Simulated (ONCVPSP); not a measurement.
# Hardness and transferability of assorted potentials

Generated with ld1.x 7.5 (TM, RRKJ, ultrasoft, PAW), atompaw 4.2 or ONCVPSP 4.0.1. The cutoff is in Ry: for ld1.x and atompaw files where the sum of valence levels is converged to 10 mRy in a Bessel basis, for ONCV files where the hardest occupied wave has 1 mHa per electron of residual kinetic energy. The error is the largest all-electron minus pseudo excitation energy over each file’s own test configurations (ionisations up to +4, promotions, holes and added fractions of an electron), all of which were solved. The labels leave out finer settings (local radius, basis sizes, second energies), which also bear on the numbers. Spin-polarised tests are not counted. The rows are a selection from randomly drawn settings: files with unsolved tests, undetermined cutoffs or missed reference levels are left out.

A true bound ghost makes a file unfit for plane-wave use even where its test errors are small: the radial tests pick states by their node count and pass the ghost by.

| element | potential | cutoff (Ry) | largest error (meV) | bound ghosts |
| --- | --- | --- | --- | --- |
| Cl | ONCV, PBE, scalar-relativistic, rc 1.35/1.15 (sp), local smoothed, core correction yes, reference 3s2 3p4.5, qcut 3.9/5.8, projectors 2/1 | 159 | +152 | none |
| Te | ONCV, LDA (Perdew-Wang 92), fully relativistic, rc 1.50/2.15 (sp), local s, core correction yes, reference 5s1 5p5, qcut 3.9/3.9, projectors 0/2 | 100 | -39 | none |
| Er | ONCV, revPBE, fully relativistic, rc 2.30/1.50/2.65 (spd), local smoothed, core correction yes, reference 5s2 5p6 5d1 6s1.5, qcut 4.6/5/5, projectors 2/1/1 | 108 | +63 | s |
| Pu | ONCV, PBE, scalar-relativistic, rc 2.25/2.85/4.00/1.85 (spdf), local smoothed, core correction yes, reference 5f5 6s2 6p6 6d1 7s2, qcut 5.8/4/4/11.2, projectors 2/2/2/1 | 84 | -67 | none |

**Question.** Fill in the row for Cd: ONCV, PBE, scalar-relativistic, rc 1.75/1.35/1.90/1.60 (spdf), local smoothed, core correction yes, reference 4p6 4d10 5s1.5, qcut 4.6/8.3/7.7/7.6, projectors 2/3/2/2.

**Answer.** cutoff 47 Ry, largest error -17 meV, bound ghosts: s.

**Question.** Fill in the row for Ta: ONCV, LDA (Perdew-Zunger), fully relativistic, rc 1.50/1.90/1.80 (spd), local smoothed, core correction yes, reference 5s2 5p6 5d3, qcut 8.1/5.9/6.1, projectors 2/2/2.

**Answer.** cutoff 50 Ry, largest error +8.8 meV, bound ghosts: none.

Timing: 6 timed runs behind this took 1.8 to 7 s of wall time each (median 5.2 s), on one thread (processor not recorded).
